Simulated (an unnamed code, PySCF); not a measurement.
Pulling on the O5–H6 bond in H5InO (SMILES O.[InH3]) (multiplicity 1 held, fragments rigid). Energies count from the point at 0.965 Å.
Geometry at that point (charge 0, multiplicity 1):
```xyz
7

In    -0.3610     0.1731    -0.0544
H     -0.8208     0.5118     1.5789
H      0.3686     1.4174    -1.0291
H     -0.9457    -1.2646    -0.8430
O      1.8359    -0.8736     0.3755
H      2.5385    -0.3857    -0.0707
H      1.8590    -1.7723     0.0255
```

U- levels take the lowest unrestricted solution at each point, which mixes spins at long bonds. Active spaces are followed from a long bond inwards. Curves can end on different states.

Correlated levels freeze the cores. Filled d and f shells under p-block atoms count as core. Rows in LANL2DZ carry no dispersion term and start afresh at each structure. LANL2DZ brings its own core potentials from Na on.

Run with the unnamed code with Gaussian orbitals; PySCF for LANL2DZ rows. Each number belongs to the level named beside it. In def2 rows elements past Kr take small-core potentials, without spin–orbit coupling.

Q: Estimate the energy at R = 3.087 Å that FIC-MRCISD+Q on CASSCF(4,3)/def2-TZVPP returns for this input.

A: 125.1 kcal/mol

Q: Give the energy at R = 3.087 Å at the level U-B3LYP/LANL2DZ.

A: 116.5 kcal/mol

Q: What is the computed energy at R = 3.087 Å (U-HF/LANL2DZ)?

A: 86.3 kcal/mol

Doubts at one or more of the structures used: a spin-contaminated determinant (U-HF/LANL2DZ, U-B3LYP/LANL2DZ); active orbitals that take no part (FIC-MRCISD+Q on CASSCF(4,3)/def2-TZVPP).
